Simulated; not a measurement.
U+, 91 electrons, occupied as [Rn] 5f3 7s2 (the NIST ground configuration). Calculated with a radial shooting solver on a logarithmic mesh with Libxc functionals: Dirac Kohn-Sham, LDA (Slater exchange, Perdew-Wang correlation), spin-unpolarised, spherical densities, finite nucleus; open shells fill j = l - 1/2 first; Fermi nuclear charge, rms radius 5.8571 fm.

Normalised radial functions P(r) = r R(r) (large component), r in bohr:

```
   r/bohr * 6p1/2, o 7s1/2 (the largest magnitude, 0.861, reaches the edge; | marks zero, & curves that meet)
0.0006411                             *o
 0.001028                             *o
 0.001648                             |&
 0.002663                             |&
 0.004269                             |&
 0.006845                             |o*
  0.01106                             |o  *
  0.01773                             o    *
  0.02843                           o |    *
  0.04595                           o | *
  0.07366                        *    |o
   0.1181                       *     |  o
   0.1908                           o |     *
    0.306                          o  |      *
   0.4905               *             |     o
   0.7927                           *o|
    1.271                    o        |                          *
    2.038                             |      o             *
    3.293                             |    *             o
    5.279                             *         o
    8.463                             *o
```

6p1/2: eigenvalue -37.392 eV, 4 radial nodes at r = 0.0524, 0.155, 0.360, 0.819 bohr, <r> = 1.64 bohr, 90 % of the charge inside 2.37 bohr. 7s1/2: eigenvalue -10.110 eV, 6 radial nodes at r = 0.0154, 0.0634, 0.163, 0.357, 0.759, 1.74 bohr, <r> = 3.68 bohr, 90 % of the charge inside 5.26 bohr.

The run behind this took 0.21 s of wall time on one thread (processor not recorded).
